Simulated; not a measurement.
`BSC(O)O` + H–F → `OC(O)F` + `BS`  (substitution at a C–S bond)

Program: an electronic-structure code. Geometries: PBE0-D4/def2-TZVP. ΔE: electronic, gas phase. CBS: MP2 limit from def2 TZ/QZ plus the TZ coupled-cluster correction, frozen cores. This one scheme is used for every species. Functionals use def2-TZVPP. B3LYP here is the variant with VWN-RPA as its local correlation; programs differ in this. One conformer a species, not always the lowest.

```csv
level,ΔE (kJ/mol),difference from CCSD(T)/CBS
PBE0-D4,-18.0,-5.8
ωB97M-V,-25.7,-13.5
PBE0,-23.4,-11.2
B3LYP,-31.0,-18.8
CCSD/def2-TZVPP,-27.6,-15.4
CCSD(T)/def2-TZVPP,-21.5,-9.3
HF/def2-QZVPP,-54.8,-42.6
MP2/def2-QZVPP,-5.9,6.3
SCS-MP2/def2-QZVPP,-15.0,-2.8
MP2/CBS(def2),-2.3,9.9
CCSD(T)/CBS,-12.2,0
```

Largest T1 diagnostic among the species: 0.015.

From PBE to PBE0 (25 % exact exchange), in def2-TZVPP and without D4, ΔE moves by −5.3 kJ/mol. In def2-TZVPP, CCSD(T) changes the Hartree–Fock value by +34.3 kJ/mol (the triples alone add +6.1 kJ/mol) and MP2 changes it by +44.3 kJ/mol. The D4 term adds +9.8 kJ/mol with B3LYP and +5.4 kJ/mol with PBE0; it sums over pairs of atoms, weighted by their polarisabilities, and B3LYP, whose exchange is more repulsive, gets the larger term.

CCSD(T)/CBS has its own doubt, a few kJ/mol and more with outer-core shells, so smaller differences from it don't rank the levels.

Wall times of runs on species here (2 to 10 atoms): PBE0-D4/def2-TZVPP single point (4 runs), 0.15 to 2.6 s each; wB97M-V/def2-TZVPP single point (4 runs), 0.55 to 9.5 s each; PBE0-D4/def2-TZVP relaxation (4 runs), 0.76 to 33 s each; CCSD(T)/def2-TZVPP single point (4 runs), 0.25 s to 2 min each. They ran on 2 to 4 threads of AMD EPYC 7R13 or Arm Neoverse V1 (where recorded). Some hosts were shared with other jobs. The program was a development build.
